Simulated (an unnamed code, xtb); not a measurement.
One start, two levels: C2H9FSi2, drawn as FCC[SiH2][SiH3].

```xyz
14

Si     0.9522     0.7485     0.0696
C      0.1903    -0.5640     1.1704
C     -0.2727    -1.7666     0.3568
F     -0.8018    -2.7224     1.2042
Si    -0.5982     1.6115    -1.2885
H      2.0351     0.1557    -0.7291
H      1.5001     1.8226     0.9106
H     -0.6725    -0.1221     1.7120
H      0.9507    -0.8885     1.9116
H     -1.0552    -1.4625    -0.3701
H      0.5839    -2.2110    -0.1936
H     -1.1288     0.5531    -2.1602
H      0.0068     2.6689    -2.1116
H     -1.6899     2.1768    -0.4820
```
Charge 0, spin multiplicity 1.

With GFN2-xTB in xtb 6.7.1 the first stationary point (minimum) lies 3.99 kcal/mol below the start; the intended bonds are there; point group C1.

Q: What does B3LYP (VWN5)/def2-TZVP, restricted as run in the unnamed code give from the same start?

A: The same connectivity: the first stationary point (minimum) lies 3.79 kcal/mol below the start; the intended bonds are there; point group C1.
Bond lengths (Å): Si1–C2 1.900, Si1–Si5 2.355, Si1–H6 1.487, Si1–H7 1.485, C2–C3 1.512, C2–H8 1.094, C2–H9 1.094, C3–F4 1.402, C3–H10 1.093, C3–H11 1.093, Si5–H12 1.485, Si5–H13 1.484, Si5–H14 1.485; angles (°): C2–Si1–Si5 113.6, C2–Si1–H6 109.5, C2–Si1–H7 108.0, Si5–Si1–H6 109.0, Si5–Si1–H7 108.8, H6–Si1–H7 107.8, Si1–C2–C3 115.0, Si1–C2–H8 108.5, Si1–C2–H9 107.4, C3–C2–H8 109.5, C3–C2–H9 109.2, H8–C2–H9 106.9, C2–C3–F4 110.2, C2–C3–H10 112.1 (the first ones only). B3LYP (VWN5): Another start of this set ends 61.4 kcal/mol lower at this level (C[SiH2]C[SiH2]F; C1). Bonds are judged by distance (1.2 times the sum of covalent radii, 1.32 for bridging hydrogen, 1.5 where pieces are held stiffly; atoms across a flat four-ring of two O, N, S or halogen bridges, and doubly bridged s-block atoms, are not joined).
